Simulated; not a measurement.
All-electron atom: Bh I in [Rn] 5f14 6d5 7s2 (the NIST ground configuration). Calculated with a radial shooting solver on a logarithmic mesh with Libxc functionals: non-relativistic Kohn-Sham, exchange-only PBE, spin-polarised, spherical densities, point nucleus; open shells are filled with parallel spins first (spin-orbit coupling, left out, can overturn this in heavy ions); relativity is left out, which matters for an element this heavy.

Normalised radial functions P(r) = r R(r), r in bohr:

r          6d down
0.0004693   0.0000
0.0006515   0.0000
0.0009044   0.0000
0.001256    0.0000
0.001743    0.0000
0.0024      0.0001
0.003332    0.0002
0.004625    0.0006
0.006421    0.0014
0.008913    0.0035
0.01237     0.0082
0.01718     0.0186
0.02384     0.0392
0.0331      0.0754
0.04558     0.1249
0.06328     0.1706
0.08784     0.1601
0.1219      0.0374
0.1693     -0.1605
0.235      -0.2348
0.3262     -0.0117
0.4528      0.3114
0.6286      0.2835
0.8657     -0.1541
1.202      -0.6190
1.668      -0.7593
2.316      -0.6091
3.215      -0.3740
4.463      -0.1829
6.195      -0.0673
8.6        -0.0172
11.94      -0.0025

6d down (empty): eigenvalue -4.466 eV, 3 radial nodes at r = 0.130, 0.330, 0.787 bohr, <r> = 2.14 bohr, 90 % of the charge inside 3.39 bohr.

Time and hardware: the calculation behind this needed 0.53 s on one thread (processor not recorded).
